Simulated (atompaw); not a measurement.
**Logarithmic derivatives: Th (Z = 90), PAW (atompaw)**

thorium (Th), PAW, made with atompaw 4.2.0.5 (PBEsol, scalar-relativistic). Core [Xe] 4f14 5d10 6s2, reference 5f0 6p6 6d2 7s1 7p0 (charge +1). Waves: 7s (bound): rc 3.00 bohr; 7s channel at 2.6 Ry: rc 3.00 bohr; 6p (bound): rc 2.50 bohr; 7p (bound, empty): rc 2.75 bohr; 6d (bound): rc 3.00 bohr; 6d channel at 0.95 Ry: rc 3.00 bohr; 5f (bound, empty): rc 1.45 bohr; 5f channel at 0.05 Ry: rc 1.45 bohr. Local part: troulliermartins scheme with l = 4 at -0.5 Ry, radius 2.90 bohr. Core correction: smooth core density matched at 2.25 bohr. Augmentation charge: sinc compensation charge, radius 2.70 bohr; PAW radius 3.00 bohr; waves and projectors: custom rrkj gramschmidtortho.

The phase is arctan(r·u′/u) with u = r·R(r), unwrapped; energies in Ry, scanned from -4 to 5 Ry. A pole is an energy at which the radial function vanishes at the test radius. The pseudo phase is shifted by a multiple of π to meet the all-electron one at the reference energy, and phase errors are pseudo minus all-electron; the curves can meet again beyond the range given. Levels narrower than the energy grid can be missing from the lists of poles.

```
channel  radius (bohr)  reference energy (Ry)  poles, all-electron  poles, pseudo  unbroken range about the reference energy with phases within 0.05 rad  phase error 1 Ry above the reference energy (rad)
      s           3.02                  -0.70          -3.74, 2.19    -3.32, 2.19                                                            -3.2 to 4.2                                             -0.003
      p           3.02                  -0.40          -1.88, 3.96    -1.88, 3.17                                                              below 0.9                                             -0.014
      d           3.02                  -0.64                 0.42           0.42                                                        the whole range                                             +0.000
      f           3.02                  -0.72          -0.58, 3.52    -0.58, 3.57                                                        the whole range                                             +0.000
```

Note: ghost state, extra bound levels that the all-electron valence spectrum of the same l lacks: s at -45.8 eV. A true bound ghost makes a file unfit for plane-wave use.

Phases in the f channel:

| E (Ry) | all-electron | pseudo |
| --- | --- | --- |
| -4.00 | 1.402 | 1.402 |
| -3.76 | 1.396 | 1.397 |
| -3.52 | 1.390 | 1.390 |
| -3.28 | 1.383 | 1.383 |
| -3.04 | 1.375 | 1.375 |
| -2.80 | 1.366 | 1.366 |
| -2.56 | 1.355 | 1.355 |
| -2.32 | 1.343 | 1.343 |
| -2.08 | 1.327 | 1.327 |
| -1.84 | 1.306 | 1.306 |
| -1.60 | 1.277 | 1.277 |
| -1.36 | 1.230 | 1.231 |
| -1.12 | 1.131 | 1.131 |
| -0.88 | 0.626 | 0.626 |
| -0.64 | -1.467 | -1.467 |
| -0.40 | -1.714 | -1.714 |
| -0.16 | -1.808 | -1.808 |
| 0.08 | -1.882 | -1.882 |
| 0.32 | -1.964 | -1.964 |
| 0.56 | -2.079 | -2.078 |
| 0.80 | -2.266 | -2.265 |
| 1.04 | -2.621 | -2.619 |
| 1.28 | -3.252 | -3.245 |
| 1.52 | -3.868 | -3.861 |
| 1.76 | -4.207 | -4.201 |
| 2.00 | -4.384 | -4.379 |
| 2.24 | -4.489 | -4.485 |
| 2.48 | -4.558 | -4.554 |
| 2.72 | -4.608 | -4.604 |
| 2.96 | -4.646 | -4.642 |
| 3.20 | -4.677 | -4.673 |
| 3.44 | -4.704 | -4.699 |
| 3.68 | -4.728 | -4.723 |
| 3.92 | -4.751 | -4.745 |
| 4.16 | -4.774 | -4.766 |
| 4.40 | -4.796 | -4.787 |
| 4.64 | -4.822 | -4.809 |
| 4.88 | -4.850 | -4.834 |

Cost: the atompaw run behind this needed 13 s (wall time) on one thread (processor not recorded).
